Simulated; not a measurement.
Reactions of AlCl2HO, SMILES `[OH][Al]([Cl])[Cl]`.

Isolated molecules relaxed with PBE0-D4/def2-TZVP; ΔE leaves out vibrations. CCSD(T)/CBS adds triple-zeta CCSD(T) − MP2 to the extrapolated MP2 energy (def2 sets, frozen cores). This one scheme is used for every species. DFT in def2-TZVPP. For Ga outer-core shells are correlated without core-valence functions, which leaves a few kJ/mol of doubt a bond. Scalar relativity is left out up to krypton. Each species was taken in one conformer, which may not be the lowest.

| reaction | CCSD(T)/CBS(def2) (kcal/mol) |
| --- | --- |
| `[OH][Al]([Cl])[Cl]` + H–F → `[F][Al]([Cl])[Cl]` + H₂O | ? |
| `[OH][Al]([Cl])[Cl]` + `C#C[SiH](C#C)C#C` → `[OH][AlH][Cl]` + `C#C[Si](Cl)(C#C)C#C` | 13.8 |
| `[OH][Al]([Cl])[Cl]` + `C[CH2][GaH][CH3]` → `C[CH2][Al]([OH])[Cl]` + `[CH3][GaH][Cl]` | 1.7 |
| `[OH][Al]([Cl])[Cl]` + `CCO` → `C[CH2][Al]([Cl])[Cl]` + `OO` | ? |
| `[OH][Al]([Cl])[Cl]` + `C#C` → `C#[C][Al]([Cl])[Cl]` + H₂O | 16.9 |
| `[OH][Al]([Cl])[Cl]` + `B[O][AlH][CH3]` → `B[O][Al]([Cl])[Cl]` + `[CH3][AlH][OH]` | 1.3 |

Problem. Fill in the missing values. (Best estimate.)

Solution. The calculation gave: `[OH][Al]([Cl])[Cl]` + H–F → `[F][Al]([Cl])[Cl]` + H₂O: -10.0 kcal/mol; `[OH][Al]([Cl])[Cl]` + `CCO` → `C[CH2][Al]([Cl])[Cl]` + `OO`: +95.0 kcal/mol.

Largest T1 diagnostic: 0.014, for `C#C[SiH](C#C)C#C`.

Wall-clock times of runs on species here (2 to 13 atoms): PBE0-D4/def2-TZVPP single point (18 runs), 0.15 to 4.6 s each; PBE0-D4/def2-TZVP vibrational analysis (18 runs), 0.8 s to 5.2 min each. They ran on 2 to 4 threads of various Arm Neoverse and Intel Xeon processors (where recorded). Some hosts were shared with other jobs. The program was a development build.
